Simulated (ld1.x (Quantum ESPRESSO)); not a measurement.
## Logarithmic derivatives: Th, TM

thorium (Th), norm-conserving Troullier–Martins (Kleinman–Bylander form), made with ld1.x (Quantum ESPRESSO) 7.5 (LDA (PZ), scalar-relativistic). Core [Xe] 4f14 5d10, reference 5f0 6s2 6p6 6d2 7s1 7p1. Waves: 6s (bound): rc 1.85 bohr; 6p (bound): rc 3.10 bohr; 5f (bound, empty): rc 1.20 bohr; 6d (bound): rc 2.75 bohr. Local part: the d channel. Core correction: none.

Occupied shells without a wave of their own: 7p, 7s. They enter only through the test configuration that unscreens the potential.

The phase is arctan(r·u′/u) with u = r·R(r), unwrapped; energies in Ry, scanned from -5 to 5 Ry. A pole is an energy at which the radial function vanishes at the test radius. The pseudo phase is shifted by a multiple of π to meet the all-electron one at the reference energy, and phase errors are pseudo minus all-electron; the curves can meet again beyond the range given. Levels narrower than the energy grid can be missing from the lists of poles.

| channel | radius (bohr) | reference energy (Ry) | poles, all-electron | poles, pseudo | unbroken range about the reference energy with phases within 0.05 rad | phase error 1 Ry above the reference energy (rad) |
| --- | --- | --- | --- | --- | --- | --- |
| s | 3.34 | -3.49 | -3.46, 1.55 | -3.46, 0.80, 3.81 | below -0.9 | -0.001 |
| p | 3.34 | -1.82 | -1.68, 3.00 | -1.68, 2.55 | below 0.0 | -0.005 |
| d | 3.34 | -0.31 | 0.39 | 0.38, 4.82 | below 1.9 | -0.003 |
| f | 3.34 | -0.39 | -0.30, 3.04 | -0.30, 3.50 | below 0.7 | +0.030 |

The potential misses its own reference levels by up to 0.6 eV.

Phases in the p channel:

```json
{"E (Ry)": "-5.00", "all-electron": "1.423", "pseudo": "1.423"}
{"E (Ry)": "-4.48", "all-electron": "1.412", "pseudo": "1.412"}
{"E (Ry)": "-3.96", "all-electron": "1.398", "pseudo": "1.398"}
{"E (Ry)": "-3.44", "all-electron": "1.378", "pseudo": "1.378"}
{"E (Ry)": "-2.92", "all-electron": "1.345", "pseudo": "1.345"}
{"E (Ry)": "-2.40", "all-electron": "1.267", "pseudo": "1.266"}
{"E (Ry)": "-1.88", "all-electron": "-0.920", "pseudo": "-0.921"}
{"E (Ry)": "-1.36", "all-electron": "-1.718", "pseudo": "-1.720"}
{"E (Ry)": "-0.84", "all-electron": "-1.820", "pseudo": "-1.825"}
{"E (Ry)": "-0.32", "all-electron": "-1.944", "pseudo": "-1.962"}
{"E (Ry)": "0.20", "all-electron": "-2.248", "pseudo": "-2.339"}
{"E (Ry)": "0.72", "all-electron": "-3.423", "pseudo": "-3.746"}
{"E (Ry)": "1.24", "all-electron": "-4.312", "pseudo": "-4.416"}
{"E (Ry)": "1.76", "all-electron": "-4.539", "pseudo": "-4.595"}
{"E (Ry)": "2.28", "all-electron": "-4.636", "pseudo": "-4.680"}
{"E (Ry)": "2.80", "all-electron": "-4.694", "pseudo": "-4.739"}
{"E (Ry)": "3.32", "all-electron": "-4.738", "pseudo": "-4.793"}
{"E (Ry)": "3.84", "all-electron": "-4.779", "pseudo": "-4.862"}
{"E (Ry)": "4.36", "all-electron": "-4.825", "pseudo": "-4.990"}
{"E (Ry)": "4.88", "all-electron": "-4.891", "pseudo": "-5.481"}
```

The calculation behind this needed 3.1 s (wall time) on one thread (processor not recorded).
